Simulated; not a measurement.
Results of a calculation; reference values are marked as such.
Ca2+, configuration [Ar] (the NIST ground configuration).

Level of theory: scalar-relativistic Kohn-Sham, PBE, spin-unpolarised, spherical densities, point nucleus (a radial shooting solver on a logarithmic mesh with Libxc functionals).

Energy parts (eV):
part                      energy
total                 -18494.461
kinetic                18620.878
electron-nucleus      -43651.168
Hartree                 7506.297
exchange-correlation    -970.468

Orbitals (lengths in bohr, moments of r in powers of bohr):
[
 {"orbital": "1s", "occ.": "2", "eigenvalue (eV)": "-3964.966", "<r>": "0.07685"},
 {"orbital": "2s", "occ.": "2", "eigenvalue (eV)": "-429.8280", "<r>": "0.3643"},
 {"orbital": "2p", "occ.": "6", "eigenvalue (eV)": "-350.2035", "<r>": "0.3277"},
 {"orbital": "3s", "occ.": "2", "eigenvalue (eV)": "-62.2360", "<r>": "1.152"},
 {"orbital": "3p", "occ.": "6", "eigenvalue (eV)": "-43.0597", "<r>": "1.258"}
]

The highest occupied level is 3p at -43.060 eV. For comparison, the ionisation energy in NIST's Atomic Spectra Database is 50.913 eV (measured). In exact Kohn-Sham theory the highest level is minus the ionisation energy, but local and semilocal functionals leave it too shallow, through self-interaction and a potential that decays too fast; potentials with the right tail come closer.

The calculation behind this took 0.06 s of wall time on one thread (processor not recorded).
